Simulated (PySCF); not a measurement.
NMR data simulated for an unnamed compound:

1H NMR (400 MHz, computed): δ 4.50 (m, 1H), 3.78 (s, 3H), 1.36 (s, 3H), 0.60 (m, 1H), 0.56 (m, 1H).

13C{1H} NMR (computed): δ 78.8 (CH), 17.8 (CH2), 16.9 (CH3), 6.2 (C).

Isolated molecule, no relativistic terms, a single conformation, equivalent nuclei averaged. Shieldings: GIAO PBE0/pcSseg-1; geometry from GFN2-xTB; PySCF 2.14.0 with density-fitted response routines.

δ = σ(ref) − σ, references computed at the same level: 1H and 13C against TMS.

**Question.** Which of these does the molecule contain: a CF3 group, a Si–H bond, a carboxylic acid, a three-membered ring, an N-methyl group?

**Answer.** 
- A CF3 group: no.
- A Si–H bond: yes (δH 3.78 (s)).
- A carboxylic acid: no.
- A three-membered ring: yes.
- An N-methyl group: no.

The data belong to `C[C@@]1([SiH3])C[C@H]1F`, C₄H₉FSi; they needn't prove each group on their own.

Carbon signals by region: 1 at 50–100 ppm, 3 below 50 ppm.

Splittings by 19F in the carbon and heteronuclear signals aren't shown, as no couplings were computed. Shifts are as computed. Against solution values, carbons near 30 ppm lie about +3 ppm off and those near 130 ppm about +5 ppm. Of 1313 compounds with measured shifts, 239 miss one by over three times the rms of a fit or turn the order of signals round; such compounds aren't used in these exercises. Multiplicities follow the n + 1 count of equivalent neighbours, as no J values were calculated; m marks all less simple cases, F and P coupling included.

The PBE0/pcSseg-1 NMR shielding run behind this (15 atoms in its input) took 30 s of wall time on one thread of Arm Neoverse N1, with a peak memory of 0.72 GiB. The host was shared with other jobs, which can slow a run.
